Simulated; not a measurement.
The numbers below are computed, except where a source is named.
The thallium ion Tl4+, configuration [Kr] 4d10 4f14 5p6 5d9 6d2 (not the ground configuration).

Level of theory: scalar-relativistic Kohn-Sham, r2SCAN, spin-polarised, spherical densities, finite nucleus; open shells are filled with parallel spins first (spin-orbit coupling, left out, can overturn this in heavy ions); meta-GGA in the generalised Kohn-Sham scheme; Fermi nuclear charge, rms radius 5.4759 fm (a radial shooting solver on a logarithmic mesh with Libxc functionals).

Energy parts (eV):
part                       energy
total                  -550401.60
kinetic                 619554.04
electron-nucleus      -1366955.58
Hartree                 207226.09
exchange-correlation    -10226.15

Orbitals (lengths in bohr, moments of r in powers of bohr):
| orbital | occ. | eigenvalue (eV) | <r^2> |
|---|---|---|---|
| 1s up | 1 | -85763.87 | 0.0003690 |
| 1s down | 1 | -85763.87 | 0.0003690 |
| 2s up | 1 | -15361.65 | 0.005605 |
| 2s down | 1 | -15361.42 | 0.005604 |
| 2p up | 3 | -13223.37 | 0.004756 |
| 2p down | 3 | -13223.19 | 0.004756 |
| 3s up | 1 | -3734.731 | 0.03601 |
| 3s down | 1 | -3734.691 | 0.03601 |
| 3p up | 3 | -3116.611 | 0.03723 |
| 3p down | 3 | -3116.552 | 0.03723 |
| 3d up | 5 | -2474.126 | 0.03089 |
| 3d down | 5 | -2473.979 | 0.03089 |
| 4s up | 1 | -897.7699 | 0.1728 |
| 4s down | 1 | -897.5823 | 0.1728 |
| 4p up | 3 | -694.1796 | 0.1974 |
| 4p down | 3 | -694.0180 | 0.1974 |
| 4d up | 5 | -454.0372 | 0.2222 |
| 4d down | 5 | -453.8404 | 0.2221 |
| 4f up | 7 | -188.6503 | 0.2582 |
| 4f down | 7 | -188.3916 | 0.2575 |
| 5s up | 0 | -202.3358 | 0.8395 |
| 5s down | 0 | -201.1818 | 0.8384 |
| 5p up | 3 | -145.0623 | 1.072 |
| 5p down | 3 | -143.8032 | 1.072 |
| 5d up | 5 | -77.7282 | 1.663 |
| 5d down | 4 | -76.4479 | 1.659 |
| 6p up | 0 | -42.3343 | 6.033 |
| 6p down | 0 | -40.0317 | 5.792 |
| 6d up | 2 | -27.1696 | 10.38 |

The highest occupied level is 6d up at -27.170 eV. The configuration is held as typed, so some empty levels lie below it. Spin moment in Bohr magnetons: 3. The spin density at the nucleus is 2.375 e/bohr^3 (1s -0.052, 2s -2.592, 3s 0.650, 4s 4.368). Summed over all electrons, <r^2> = 50.15 bohr^2, which gives a Langevin (diamagnetic) susceptibility term of -39.7 x 10^-6 cm^3/mol. The density falls to 0.001 e/bohr^3 at r = 4.46 bohr. The electron density at the nucleus is 2.715e+06 e/bohr^3 (large components only).

Cost: the run behind this took 0.35 s on one thread (processor not recorded).
